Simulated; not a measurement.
Results of a calculation; reference values are marked as such.
Am I, 95 electrons, occupied as [Rn] 5f5.5 7s2 7p1.5 (fractional occupations, a model configuration).

Level of theory: scalar-relativistic Kohn-Sham, PBE, spin-unpolarised, spherical densities, finite nucleus; Fermi nuclear charge, rms radius 5.9048 fm (a radial shooting solver on a logarithmic mesh with Libxc functionals).

Energy parts (hartree):
part                       energy
total                 -30365.7908
kinetic                36156.4202
electron-nucleus      -77242.1661
Hartree                11219.5645
exchange-correlation    -499.6093

Orbitals (lengths in bohr, moments of r in powers of bohr; r(max) is where P^2 peaks; r(90%) holds 90 % of the orbital's charge):
orbital  occ.  eigenvalue (hartree)      <r>    r(max)  r(90%)      <r^2>
1s          2             -4608.752  0.01301  0.007663  0.0242  0.0002390
2s          2             -872.8471  0.05460   0.04596  0.0854   0.003554
2p          6             -717.3706  0.05131   0.03962  0.0840   0.003231
3s          2             -222.9665   0.1409    0.1303   0.207    0.02276
3p          6             -180.1170   0.1459    0.1339   0.218    0.02471
3d         10             -144.6333   0.1329    0.1096   0.206    0.02063
4s          2             -58.15525   0.3041    0.2897   0.435     0.1043
4p          6             -44.16773   0.3288    0.3111   0.474     0.1227
4d         10             -30.68159   0.3405    0.3138   0.503     0.1333
4f         14             -16.62191   0.3338    0.2708   0.515     0.1300
5s          2             -13.36909   0.6260    0.5967   0.882     0.4379
5p          6              -8.96903   0.7057    0.6643    1.00     0.5587
5d         10              -4.48867   0.8211    0.7458    1.19     0.7651
5f        5.5              -0.43548    1.233    0.9418    1.96      1.848
6s          2              -2.19034    1.364     1.256    1.93      2.075
6p          6              -1.11857    1.679     1.499    2.41      3.165
7s          2              -0.24447    3.563     3.113    5.16      14.27
7p        1.5              -0.08806    5.051     4.280    7.46      28.98

The highest occupied level is 7p at -2.396 eV. Summed over all electrons, <r^2> = 121.7 bohr^2, which gives a Langevin (diamagnetic) susceptibility term of -96.4 x 10^-6 cm^3/mol. The electron density at the nucleus is 8.753e+06 e/bohr^3 (large components only).

The run behind this took 0.19 s of wall time on one thread (processor not recorded).
